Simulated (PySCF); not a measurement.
Input for PySCF:
```python
from pyscf import gto, scf, dft

mol = gto.M(
    atom='''
Cl    1.84580219    0.10502188    0.36542902
C     0.62756750   -0.33863555   -0.77902184
C    -0.61363959    0.33010290   -0.79364259
Cl   -1.85199473   -0.10122815    0.33379943
H     0.79134647   -1.31157673   -1.21145625
H    -0.76964071    1.29827915   -1.23944078
''',
    basis='6-311g**',
    spin=2,
    verbose=3,
)

mf = dft.UKS(mol)
mf.xc = 'blyp'
mf.kernel()
```

What does this run give for the Mulliken (on the basis functions themselves) charges in atom order, total energy, dipole moment?


The Mulliken (on the basis functions themselves) charges in atom order comes out as Cl1 0.01, C2 -0.19, C3 -0.19, Cl4 0.01, H5 0.18, H6 0.18 and the total energy is -997.7005 Eh. The dipole moment is 1.01 D.

These values belong to the state on which the SCF converged, which isn't shown to be the lowest.

Roughly what does it cost on one core?

around 12 core-seconds (rough).
